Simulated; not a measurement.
All-electron atom: Hg+ in [Kr] 4d10 4f14 5s2 5p5.5 5d10 6s1 5f0.5 (fractional occupations, a model configuration). Calculated with a radial shooting solver on a logarithmic mesh with Libxc functionals: scalar-relativistic Kohn-Sham, exchange-only PBE, spin-polarised, spherical densities, point nucleus; open shells are filled with parallel spins first (spin-orbit coupling, left out, can overturn this in heavy ions).

Radial electron density D(r) = 4 pi r^2 rho(r):

| r (bohr) | D(r) (e/bohr) | spin D(r) |
|---|---|---|
| 0.001491 | 19.55 | 0.00151 |
| 0.002103 | 30.92 | 0.00237 |
| 0.002966 | 46.97 | 0.00354 |
| 0.004184 | 67.39 | 0.00499 |
| 0.005901 | 89.32 | 0.00656 |
| 0.008324 | 106.4 | 0.00821 |
| 0.01174 | 111.0 | 0.0109 |
| 0.01656 | 103.1 | 0.0179 |
| 0.02336 | 99.33 | 0.0342 |
| 0.03296 | 120.2 | 0.0540 |
| 0.04649 | 148.6 | 0.0467 |
| 0.0661 | 137.7 | 0.00199 |
| 0.09324 | 117.4 | 0.0287 |
| 0.1315 | 138.4 | 0.113 |
| 0.1855 | 115.3 | 0.0107 |
| 0.2617 | 77.34 | 0.0982 |
| 0.3691 | 92.26 | 0.183 |
| 0.5207 | 59.05 | 0.0175 |
| 0.7345 | 27.19 | 0.583 |
| 1.036 | 19.62 | 0.593 |
| 1.461 | 10.12 | 0.441 |
| 2.061 | 3.492 | 0.600 |
| 2.908 | 0.8376 | 0.347 |
| 4.135 | 0.1115 | 0.0778 |
| 5.832 | 0.03222 | 0.0316 |
| 8.227 | 0.06182 | 0.0618 |
| 11.6 | 0.04606 | 0.0461 |
| 16.37 | 0.01112 | 0.0111 |
| 23.09 | 0.0004942 | 0.000494 |

D(r) has 5 maxima, at r = 0.0110, 0.0512, 0.142, 0.369, 8.91 bohr, and minima at 0.0214, 0.0918, 0.262, 5.74 bohr, inside which lie 1.88, 11.04, 30.10, 78.54 electrons.

Time and hardware: the run behind this took 0.31 s of wall time on one thread (processor not recorded).
